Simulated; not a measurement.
Values are calculated unless marked as measured or tabulated.
Ho22+, configuration [Kr] 4d9.

Level of theory: Dirac Kohn-Sham, LDA (Slater exchange, Perdew-Wang correlation), spin-unpolarised, spherical densities, finite nucleus; open shells are shared between the two j in proportion to 2j + 1; Fermi nuclear charge, rms radius 5.2022 fm (a radial shooting solver on a logarithmic mesh with Libxc functionals).

Energy parts (Ry):
total: -24852.4343
kinetic: 27374.1696
electron-nucleus: -59204.0455
Hartree: 7454.8325
exchange-correlation: -477.3909

Orbitals (lengths in bohr, moments of r in powers of bohr; r(max) is where P^2 peaks; r(90%) holds 90 % of the orbital's charge):
orbital  occ.  eigenvalue (Ry)  r(90%)   r(max)      <r>
1s1/2       2        -4116.797  0.0376  0.01312  0.02076
2s1/2       2        -727.7254   0.136  0.07487  0.08762
2p1/2       2        -695.1553   0.121  0.05626  0.07295
2p3/2       4        -632.2841   0.130  0.06239  0.08012
3s1/2       2        -199.3882   0.336   0.2116   0.2292
3p1/2       2        -185.1379   0.329   0.1990   0.2188
3p3/2       4        -171.9419   0.347   0.2118   0.2321
3d3/2       4        -147.4241   0.319   0.1674   0.2048
3d5/2       6        -144.5430   0.324   0.1710   0.2089
4s1/2       2        -73.80491   0.704   0.4728   0.4940
4p1/2       2        -67.99950   0.716   0.4726   0.4972
4p3/2       4        -64.53964   0.749   0.4965   0.5211
4d3/2     3.6        -54.87613   0.772   0.4899   0.5250
4d5/2     5.4        -54.17845   0.781   0.4969   0.5322
4f5/2       0        -42.47326   0.794   0.4375   0.5226
4f7/2       0        -42.31758   0.798   0.4401   0.5255
5s1/2       0        -37.06283    1.28   0.9193   0.9204
5p1/2       0        -34.60336    1.32   0.9426   0.9442
5p3/2       0        -33.39719    1.36   0.9792   0.9775
5d3/2       0        -29.35098    1.45    1.026    1.024
5d5/2       0        -29.10247    1.46    1.036    1.034

The highest occupied level is 4d5/2 at -737.14 eV. The density falls to 0.001 e/bohr^3 at r = 1.42 bohr. For comparison, the ionisation energy in NIST's Atomic Spectra Database is 755 eV (theoretical). In exact Kohn-Sham theory the highest level is minus the ionisation energy, but local and semilocal functionals leave it too shallow, through self-interaction and a potential that decays too fast; potentials with the right tail come closer. The electron density at the nucleus is 8.019e+05 e/bohr^3. Summed over all electrons, <r^2> = 6.275 bohr^2, which gives a Langevin (diamagnetic) susceptibility term of -4.97 x 10^-6 cm^3/mol.

Beside tabulated values, note that spin-unpolarised runs miss the spin-polarisation part of the exchange energy of open shells.

Cost: the calculation behind this took 0.16 s of wall time on one thread of Arm Neoverse N1. The host was shared with other jobs, which can slow a run.
